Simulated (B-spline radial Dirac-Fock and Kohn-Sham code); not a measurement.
**Magnetic form factor of the 5f shell of Lr⁴⁺**

System: the Lr⁴⁺ ion, configuration [Rn] 5f13.

Method: configuration-average Dirac-Fock orbitals. Computed with a B-spline atomic structure program. ⟨j_K⟩ is the integral of the 5f radial density with the spherical Bessel function j_K(4πsr), s = sin θ/λ.

Hund's rules give S = 1/2, L = 3, J = 7/2 for 5f13, so g = 1.143, and the dipole approximation is F = ⟨j0⟩ + C₂⟨j2⟩ with C₂ = (2 − g)/g = 0.750.

```
s (Å⁻¹)     ⟨j0⟩     ⟨j2⟩    ⟨j4⟩    ⟨j6⟩  F (dipole)
      0   1.0000   0.0000  0.0000  0.0000      1.0000
    0.1   0.9251   0.0294  0.0004  0.0000      0.9472
   0.11   0.9102   0.0351  0.0006  0.0000      0.9365
   0.14   0.8590   0.0544  0.0015  0.0000      0.8998
   0.16   0.8203   0.0685  0.0024  0.0001      0.8717
   0.19   0.7571   0.0909  0.0044  0.0002      0.8253
   0.23   0.6665   0.1210  0.0086  0.0005      0.7572
   0.28   0.5500   0.1559  0.0162  0.0012      0.6669
   0.33   0.4373   0.1846  0.0264  0.0027      0.5757
    0.4   0.2965   0.2107  0.0435  0.0063      0.4545
   0.47   0.1829   0.2196  0.0620  0.0118      0.3476
   0.57   0.0702   0.2074  0.0861  0.0224      0.2257
   0.68   0.0037   0.1724  0.1043  0.0360      0.1330
   0.81  -0.0221   0.1208  0.1120  0.0513      0.0685
   0.96  -0.0156   0.0667  0.1047  0.0641      0.0344
   1.15   0.0074   0.0208  0.0809  0.0699      0.0230
   1.37   0.0261  -0.0018  0.0490  0.0641      0.0247
```

Radial moments of the shell: ⟨r²⟩ = 1.061, ⟨r⁴⟩ = 2.098, ⟨r⁶⟩ = 7.254 in powers of bohr.
